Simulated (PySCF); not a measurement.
**Computed properties of Ga(Cp) (C5H5Ga), SMILES [Ga+].c1cc[cH-]c1 (of its parts, which are bonded in the computed structure), neutral, multiplicity 1**

Ga(Cp) (C5H5Ga), SMILES [Ga+].c1[cH-]ccc1 (of its parts, which are bonded in the computed structure), neutral, multiplicity 1. The structure is a stationary point at ωB97X-D3(BJ)/def2-SVP. The isomer is the one that the SMILES or the coordinates give; other isomers of the formula were not compared. The values are those of a single conformer. All values are computed for the isolated molecule unless a solvent is named; none is compared with measurement here.

**Structure.** The optimised structure has C5v symmetry. All 27 harmonic modes at ωB97X-D3(BJ)/def2-SVP (PySCF) are real, so it is a minimum. The five C–C bonds of the ring are equal by symmetry, at 1.423 Å, and Ga sits on the fivefold axis, above the ring's centre.

**Vibrations.** The strongest infrared lines (harmonic, unscaled, degenerate partners summed) lie at 814 cm⁻¹ (216 km/mol, H 85 %, C 14 %), 427 cm⁻¹ (41 km/mol, Ga 47 %, C 42 %, H 10 %), 1033 cm⁻¹ (29 km/mol, H 71 %, C 29 %). The softest mode is at 172 cm⁻¹ and the zero-point energy is 52.5 kcal/mol.

**Electronic structure.** HF/def2-TZVP (PySCF) places the frontier levels at -8.65 and 2.25 eV, a gap of 10.90 eV, and gives a dipole moment of 0.36 D and a mean polarisability of 88.6 bohr³.

**Excitations.** TDA-CAM-B3LYP/def2-SVPD (PySCF) has S1 at 5.28 eV (235 nm, f = 0.000, dark); the most intense of the 10 singlets computed lies at 6.27 eV (f = 0.14). Strengths of degenerate partners are summed. T1 (TDA) is at 4.72 eV, 0.56 eV under S1. No vertical singlet excitation falls in the visible range (under 3.1 eV).

**NMR.** GIAO shifts at B3LYP/pcSseg-1 (PySCF) (non-relativistic, atoms alike by connectivity averaged): ¹³C at 115.0 ppm against TMS; ¹H at 6.4 ppm against TMS.
